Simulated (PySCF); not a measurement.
Lowest triplet excitation (TDA) (eV) of eight silicon and germanium compounds: TDA-PBE beside TDA-CAM-B3LYP, computed with PySCF for isolated molecules in the bases named; differences from unrounded values. The eight are the first of their class met in an unordered collection, after screening for sound electronic states; none was chosen by its value. Each molecule has one DFT geometry for both levels.

| molecule | basis | TDA-CAM-B3LYP | TDA-PBE | difference |
|---|---|---|---|---|
| ClGeH6NSi, SMILES N[Si@@H](Cl)[GeH3] | def2-SVPD | 6.17 | 5.50 | -0.67 |
| C₂H₉ClSi₃, SMILES C[Si@@H]1C[SiH2][Si@@H]1Cl | def2-SVPD | 4.36 | 3.91 | -0.45 |
| C2H3Cl2FSi, SMILES F/C(=C/Cl)[SiH2]Cl | def2-SVPD | 3.63 | 3.57 | -0.07 |
| ClF2H3Si2, SMILES F[SiH]([SiH2]Cl)F | def2-SVPD | 5.57 | 4.94 | -0.62 |
| CH8F2Si3, SMILES [Si@H]([SiH3])([SiH2]CF)F | def2-SVPD | 5.19 | 4.65 | -0.55 |
| methyl(methylsilylmethoxy)silane (C₃H₁₂OSi₂), SMILES C([SiH2]C)O[SiH2]C | def2-SVPD | 7.02 | 5.98 | -1.04 |
| C2H10OSi3, SMILES O[Si@@H]1C[C@H]([SiH3])[SiH2]1 | def2-SVPD | 5.23 | 4.70 | -0.53 |
| C3H7NSi, SMILES [SiH2]1CN=C1C | def2-SVPD | 3.63 | 3.37 | -0.26 |

TDA-PBE lies below TDA-CAM-B3LYP in 8 and above it in 0 of the eight; the mean signed difference is -0.52 and the largest -1.04 eV.
